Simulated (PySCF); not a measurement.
**Unknowns**

Computational details: geometry: GFN2-xTB, shielding tensors at PBE0/pcSseg-1 (GIAO), in PySCF 2.14 (non-relativistic Hamiltonian, equivalent nuclei averaged, one conformer, isolated molecule).

Referencing at the same level of theory: TMS for ¹H and ¹³C. Splittings of carbon signals by F and P are missing where no couplings were computed. Where no couplings were computed, multiplicities follow the n + 1 count of equivalent neighbours, and m marks all less simple cases (inequivalent or close neighbours, rings, F or P nearby). Shifts are as computed. Against solution values, carbons near 30 ppm lie about +3 ppm off and those near 130 ppm about +5 ppm. Of 1211 compounds with measured shifts, 218 miss one by over three times the rms of a fit or turn the order of signals round; such compounds aren't used in these exercises. OH and NH positions are gas-phase values without hydrogen bonding to other molecules.

(1) C5H7F3OSi. ¹H NMR (400 MHz, computed): δ 10.45 (s, 1H), 6.59 (m, 1H), 5.21 (m, 2H), 4.37 (s, 3H). ¹³C{¹H} NMR (computed): δ 205.0 (CH), 154.8 (C), 149.8 (CH), 125.1 (C), 95.7 (CH2). Give a structure.

(2) C7H12O. ¹H NMR (400 MHz, computed): δ 5.01 (s, 2H), 3.56 (m, 1H), 2.31 (m, 2H), 2.23 (m, 2H), 2.17 (m, 2H), 0.96 (m, 2H), -0.14 (br s, 1H). ¹³C{¹H} NMR (computed): δ 157.4 (C), 114.4 (CH2), 75.0 (CH), 43.3 (CH2), 37.8 (CH2). What is it?

(3) C7H12O. ¹H NMR (300 MHz, computed): δ 9.54 (d, 1H), 2.27 (m, 1H), 2.22 (m, 1H), 2.04 (m, 1H), 1.92 (m, 1H), 1.90 (m, 1H), 1.89 (m, 1H), 1.86 (m, 1H), 1.81 (m, 1H), 1.01 (d, 3H). ¹³C{¹H} NMR (computed): δ 209.2 (CH), 60.1 (CH), 35.1 (CH), 27.1 (CH2), 25.6 (CH2), 16.7 (CH2), 13.1 (CH3). Identify the compound.

Answers

(1) SMILES C(C(/C=C(\C=O)[SiH3])(F)F)F. The formula gives 2 degrees of unsaturation (no ring in the answer). 5 carbon signals for 5 carbons: no two carbons are equivalent. Carbon types of the structure: 2 × C, 2 × CH, 1 × CH2, leaving 3 H on heteroatoms. δC 205.0: aldehyde carbonyl carbon; low-lying n→π* states of the double bond to the heteroatom give a large paramagnetic term (-266 ppm). δC 154.8: α carbon of a C=C–C=O unit; an sp2 carbon of a C=C bond. δC 149.8: β carbon of a C=C–C=O unit; conjugation with the carbonyl draws π density from the β position. δC 125.1: allylic fully substituted sp3 carbon bonded to 2 F; 2 electronegative neighbours deshield it.

The shifts were computed for this structure.

(2) SMILES C=C1CCC(O)CC1. The formula gives 2 degrees of unsaturation (1 ring in the answer). 5 carbon signals for 7 carbons: some carbons are equivalent by symmetry or fast rotation. Carbon types of the structure: 1 × C, 1 × CH, 5 × CH2, leaving 1 H on heteroatoms. δC 157.4: fully substituted alkene carbon; as expected for a trigonal carbon in a double bond. δC 114.4: terminal =CH2 carbon; the olefinic region. δC 75.0: sp3 CH bonded to O; deshielded by the electronegative neighbour. δH 5.01: hydrogen on a terminal =CH2 carbon; olefinic region.

The shifts were computed for this structure.

(3) SMILES C[C@@H](C=O)C1CCC1. The formula gives 2 degrees of unsaturation (1 ring in the answer). 7 carbon signals for 7 carbons: no two carbons are equivalent. Carbon types of the structure: 3 × CH, 3 × CH2, 1 × CH3, which accounts for all hydrogens. δC 209.2: aldehyde carbonyl carbon; low-lying n→π* states of the double bond to the heteroatom give a large paramagnetic term (-272 ppm). δC 60.1: sp3 CH α to a carbonyl. δH 9.54: hydrogen on an aldehyde carbonyl carbon; the formyl region, downfield of aromatic protons. δH 1.86: hydrogen on an sp3 CH α to a carbonyl; α to C=O.

The shifts were computed for this structure.

Cost: 3 timed runs behind this (PBE0/pcSseg-1 NMR shielding; inputs of 17 to 20 atoms) took 26 to 75 s of wall time each, on one thread of Arm Neoverse N1 or Arm Neoverse V2 (where recorded). Some hosts were shared with other jobs.
